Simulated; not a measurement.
An input meant for the cluster HgF2 (charge 0, singlet).

```yaml
crystal:
  periodic: [false, false, false]
  atoms:
    - {symbol: Hg, position_ang: [0.000013, -0.000001, -0.000027]}
    - {symbol: F, position_ang: [-1.726468, -0.264508, -0.833042]}
    - {symbol: F, position_ang: [1.726456, 0.264509, 0.833069]}
basis:
  gaussian: {orbitals: def2-mTZVPP, fitting: {mean_field: cc-pVTZ-jkfit}, final_grid: {core_spheres: 5, valence_spheres: 4, degree: 11}}
hamiltonian: {xc: {name: wB97X}, pseudopotentials: {relativity: scalar}}
scf: {omitted_lower_state_checks: [starts]}
output: {forces: true}
```

```sh
$ dft run in.yaml --threads 2 --pin off --events-out ev --progress --plain --max-ram 4352MiB
```

It prints (some lines left out):

```
Functional definition: wB97X
Error: [file] the basis set cc-pVTZ-JKFIT has no functions for Hg
```

Hardware: 2 threads of AMD EPYC 7571 on a shared host. Wall time 0.25 s.

In the def2 sets Hg takes a core potential; there is no spin–orbit coupling.
